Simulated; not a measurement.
Results of a calculation; reference values are marked as such.
Species: the lawrencium ion Lr38+. Configuration: [Kr] 4d10 4f14 5s2 5p3. Code: a radial shooting solver on a logarithmic mesh with Libxc functionals. Model: Dirac Kohn-Sham, exchange-only PBE, spin-unpolarised, spherical densities, finite nucleus; open shells fill j = l - 1/2 first; Fermi nuclear charge, rms radius 5.95 fm (estimated from 0.836 A^(1/3) + 0.57 fm).

Normalised radial functions P(r) = r R(r) (large component), r in bohr:

```
   r/bohr * 4d3/2, o 4f7/2 (the largest magnitude, 1.98, reaches the edge; | marks zero, & curves that meet)
0.0006317                             &
0.0009349                             &
 0.001384                             &
 0.002031                             &
 0.003006                             &
 0.004449                             &
 0.006531                             &
 0.009666                             o*
  0.01419                             o *
    0.021                             o  *
  0.03108                             o      *
  0.04563                             | o          *
  0.06753                             |    o           *
  0.09915                             |          o  *
   0.1467                         *   |                   o
   0.2172    *                        |                          o
   0.3188  *                          |                       o
   0.4718                 *           |           o
   0.6983                           * |  o
    1.025                             &
    1.517                             &
```

4d3/2: eigenvalue -2370.3 eV, 1 radial node at r = 0.138 bohr, <r> = 0.289 bohr, 90 % of the charge inside 0.426 bohr. 4f7/2: eigenvalue -1855.9 eV, 0 radial nodes, <r> = 0.283 bohr, 90 % of the charge inside 0.428 bohr.

Timing: the calculation behind this needed 0.12 s (wall time) on one thread (processor not recorded).
